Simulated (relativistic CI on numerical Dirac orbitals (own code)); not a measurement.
## Energy levels of Fm XXIX

Calculated at this level of theory: Dirac-Coulomb-Breit CI, separate exchange-only KLI orbitals for each configuration, QED by a radiative potential, unscaled Slater integrals (own radial code, finite nucleus).

CI space (outside the closed core [Kr] 4d10 4f14): 5s2 5p6 5d4, 5s2 5p6 5d3 5f, 5s2 5p5 5d5, 5s2 5p6 5d3 6s, 5s2 5p6 5d3 5g, 5s 5p6 5d5, 5s2 5p6 5d3 6p, 5s2 5p6 5d2 5f 6s, 5s 5p6 5d4 5f, 5s2 5p6 5d2 6s 6p, 5s2 5p6 5d3 6d, 5s2 5p6 5d2 6s2, 5s2 5p6 5d 5f 6s2, 5s2 5p6 5d 5g 6s2, 5s2 5p6 5d 6s2 6p, 5p6 5d6, 5p5 5d7. Double excitations out of closed p, d and f shells are left out; levels of such configurations are missing from the list, as are those of other unlisted configurations, and high levels can miss mixing partners.

The lowest level is 5s2 5p6 5d4 3P_0, with 60 % of that term; Hund's rules for 5s2 5p6 5d4 give 5D with J = 0, of which the calculation keeps J, while another term leads.

```tsv
No.	Configuration	Term	J	E (cm⁻¹)	%	Next component (%)	jj configuration (%)
1	5s2 5p6 5d4	3P	0	0	60	26 5D	5d3/2^4 (99)
2	5s2 5p6 5d4	5D	1	130268	58	42 3P	5d3/2^3 5d5/2 (99)
3	5s2 5p6 5d4	3F	4	159837	28	24 3H	5d3/2^3 5d5/2 (99)
4	5s2 5p6 5d4	5D	2	163721	34	18 3D	5d3/2^3 5d5/2 (94)
5	5s2 5p6 5d4	3F	3	171271	30	20 3G	5d3/2^3 5d5/2 (96)
6	5s2 5p6 5d4	5D	0	280696	66	22 1S	5d3/2^2 5d5/2^2 (98)
7	5s2 5p6 5d4	5D	2	282312	52	15 3F	5d3/2^2 5d5/2^2 (95)
8	5s2 5p6 5d4	3H	4	289326	40	35 5D	5d3/2^2 5d5/2^2 (98)
9	5s2 5p6 5d4	5D	3	291746	49	32 3G	5d3/2^2 5d5/2^2 (95)
10	5s2 5p6 5d4	3H	5	303119	67	33 3G	5d3/2^2 5d5/2^2 (100)
11	5s2 5p6 5d4	3D	1	310663	42	41 3P	5d3/2^2 5d5/2^2 (97)
12	5s2 5p6 5d4	1I	6	311696	53	47 3H	5d3/2^2 5d5/2^2 (99)
13	5s2 5p6 5d4	3F	3	319041	45	23 3D	5d3/2^2 5d5/2^2 (98)
14	5s2 5p6 5d4	3G	4	321936	54	39 1G	5d3/2^2 5d5/2^2 (99)
15	5s2 5p6 5d4	3F	2	323978	33	29 3D	5d3/2^2 5d5/2^2 (98)
16	5s2 5p6 5d4	3F	2	352164	51	29 3P	5d3/2^2 5d5/2^2 (97)
17	5s2 5p6 5d4	3F	4	362889	65	27 1G	5d3/2^2 5d5/2^2 (97)
18	5s2 5p6 5d4	1D	2	389125	43	30 3P	5d3/2^2 5d5/2^2 (95)
19	5s2 5p6 5d4	3P	0	423326	56	44 1S	5d3/2^2 5d5/2^2 (85)
20	5s2 5p6 5d4	5D	4	441125	38	24 3H	5d3/2 5d5/2^3 (96)
21	5s2 5p6 5d4	3F	3	442992	42	31 5D	5d3/2 5d5/2^3 (98)
22	5s2 5p6 5d4	3D	1	453663	49	28 3P	5d3/2 5d5/2^3 (98)
23	5s2 5p6 5d4	3G	5	458656	67	33 3H	5d3/2 5d5/2^3 (100)
24	5s2 5p6 5d4	3H	6	461683	53	47 1I	5d3/2 5d5/2^3 (99)
25	5s2 5p6 5d4	3F	2	474780	46	38 3P	5d3/2 5d5/2^3 (96)
26	5s2 5p6 5d4	3D	3	479791	36	32 1F	5d3/2 5d5/2^3 (99)
27	5s2 5p6 5d4	1S	0	496154	75	20 3P	5d3/2 5d5/2^3 (82)
28	5s2 5p6 5d4	3P	1	510224	89	9 3D	5d3/2 5d5/2^3 (99)
29	5s2 5p6 5d4	3F	3	511364	64	32 1F	5d3/2 5d5/2^3 (100)
30	5s2 5p6 5d4	1G	4	514969	65	23 3F	5d3/2 5d5/2^3 (98)
```

Energies count from the lowest computed level. Filled j subshells are mostly left out of the jj labels.

The mean weight of the leading LS term, summed over parents, in these 30 levels is 52 %, and that of the leading jj configuration (from the same eigenvectors) 97 %, so jj coupling describes them better and the LS labels are nominal.

At this charge energies of transitions that change n are usually good to better than 1 %, and those within a shell (Δn = 0) to a few per cent. Terms inside the open d or f shell come out 10 to 20 % too wide with unscaled integrals.

LS names give the leading component of a level, which can be under half, so a name can repeat, a term be missing and a line seem to break the LS rules.

Timing: the calculation behind this took 3.6 s (wall time) on one thread of Intel Xeon Platinum 8259CL (Skylake/Cascade Lake). The host was shared, so the time is rough.
